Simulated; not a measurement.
Neutral moscovium, 115 electrons, occupied as [Rn] 5f14 6d10 7s2 7p3 (a chosen configuration; the ground configuration is not known).

Method: Dirac Kohn-Sham, PBEsol, spin-unpolarised, spherical densities, finite nucleus; open shells fill j = l - 1/2 first; Fermi nuclear charge, rms radius 6.1 fm (estimated from 0.836 A^(1/3) + 0.57 fm); computed with a radial shooting solver on a logarithmic mesh with Libxc functionals.

Energy parts (Ry):
part                        energy
total                 -101936.9114
kinetic                150253.2827
electron-nucleus      -286693.4430
Hartree                 35966.3754
exchange-correlation    -1463.1265

Orbitals (lengths in bohr, moments of r in powers of bohr; r(90%) holds 90 % of the orbital's charge):
| orbital | occ. | eigenvalue (Ry) | r(90%) |
|---|---|---|---|
| 1s1/2 | 2 | -15128.07 | 0.0179 |
| 2s1/2 | 2 | -3115.201 | 0.0621 |
| 2p1/2 | 2 | -3046.203 | 0.0519 |
| 2p3/2 | 4 | -2117.068 | 0.0706 |
| 3s1/2 | 2 | -840.0879 | 0.152 |
| 3p1/2 | 2 | -804.0721 | 0.144 |
| 3p3/2 | 4 | -578.3805 | 0.178 |
| 3d3/2 | 4 | -519.7570 | 0.157 |
| 3d5/2 | 6 | -482.5847 | 0.166 |
| 4s1/2 | 2 | -243.3137 | 0.314 |
| 4p1/2 | 2 | -225.1583 | 0.310 |
| 4p3/2 | 4 | -160.2799 | 0.373 |
| 4d3/2 | 4 | -131.5942 | 0.368 |
| 4d5/2 | 6 | -121.4430 | 0.384 |
| 4f5/2 | 6 | -83.86829 | 0.365 |
| 4f7/2 | 8 | -80.85478 | 0.372 |
| 5s1/2 | 2 | -64.94467 | 0.605 |
| 5p1/2 | 2 | -56.63008 | 0.617 |
| 5p3/2 | 4 | -37.66345 | 0.739 |
| 5d3/2 | 4 | -25.44314 | 0.790 |
| 5d5/2 | 6 | -22.81248 | 0.825 |
| 5f5/2 | 6 | -8.26809 | 0.973 |
| 5f7/2 | 8 | -7.68447 | 0.996 |
| 6s1/2 | 2 | -12.67406 | 1.21 |
| 6p1/2 | 2 | -9.54203 | 1.29 |
| 6p3/2 | 4 | -5.31463 | 1.62 |
| 6d3/2 | 4 | -1.65617 | 2.11 |
| 6d5/2 | 6 | -1.29611 | 2.28 |
| 7s1/2 | 2 | -1.22917 | 3.02 |
| 7p1/2 | 2 | -0.54352 | 3.82 |
| 7p3/2 | 1 | -0.18780 | 5.87 |

The highest occupied level is 7p3/2 at -2.555 eV. The electron density at the nucleus is 4.603e+07 e/bohr^3. The density falls to 0.001 e/bohr^3 at r = 4.68 bohr.

Run time: the run behind this needed 0.23 s of wall time on one thread (processor not recorded).
